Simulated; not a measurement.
Trial structure: SiCl2, start shape: bent 120.

```xyz
3

Si     0.0000     0.0000    -0.6941
Cl     1.8032     0.0000     0.3470
Cl    -1.8032     0.0000     0.3470
```
Charge 0, spin multiplicity 1.

What does the optimisation end at, by r2SCAN0/def2-TZVP, restricted?

After 6 energy evaluations the energy has fallen by 6.68 kcal/mol and the intended bonds are there, in a shape that is bent, 101°. The end point (C2v): minimum.

Final distances Si1–Cl2 2.071 Å, Si1–Cl3 2.071 Å; angles at Si1 101°.

Bonds are judged by distance (1.2 times the sum of covalent radii, 1.32 for bridging hydrogen, 1.5 where pieces are held stiffly; atoms across a flat four-ring of two O, N, S or halogen bridges, and doubly bridged s-block atoms, are not joined).
